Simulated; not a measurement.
Geometry (Å), basis def2-TZVPD:
```xyz
2

Cd     0.00000     0.00000    -1.36031
I      0.00000     0.00000     1.23198
```

Output of a run of the program:

```
WARN dft: RAYON_NUM_THREADS=1 ignored (pool sized by the plan → 1); use --threads N
Functional definition: wB97X-V
integrals: 0.05 GiB planned
828 factors; their error is unknown
integrals: 0.08 GiB planned
193 factors; integrals over basis functions are off by at most 1.3e-4 eV
mean field: 0.64 GiB planned
mean field evaluation 1: about -12655.1362 eV, gradient 1.3e1 eV
mean field evaluation 2: about -12655.8323 eV, gradient 1.0e1 eV
mean field evaluation 4: about -12656.1062 eV, gradient 6.7e-1 eV
mean field evaluation 8: about -12656.3238 eV, gradient 7.7e-2 eV
mean field evaluation 16: about -12656.3239 eV, gradient 6.3e-5 eV
mean field -12656.32387966 eV, -465.1113238132 hartree, gradient 6.3e-5 eV, S^2 2.005307; 1 other end points of the search recorded, 0 dependent functions left out
reference -12656.32388056 eV, -465.1113238460 hartree; 23, 21 occupied and 76, 78 virtual orbitals, 828 factors
Total energy: -12656.32388056 eV, -465.1113238460 hartree
```

Q: Write an input that produces this run.

A: One answer among several that fit: 
Input:
```yaml
crystal:
  periodic: [false, false, false]
  atoms:
    - {symbol: Cd, position_ang: [-0.00000000, -0.00000000, -1.36031263]}
    - {symbol: I, position_ang: [0.00000000, 0.00000000, 1.23198125]}
basis:
  gaussian:
    orbitals: def2-TZVPD
hamiltonian:
  xc: {name: wB97X-V}
total_charge: 1
magnetization: {spin_polarized: true, initial_magnetization: 2}
```
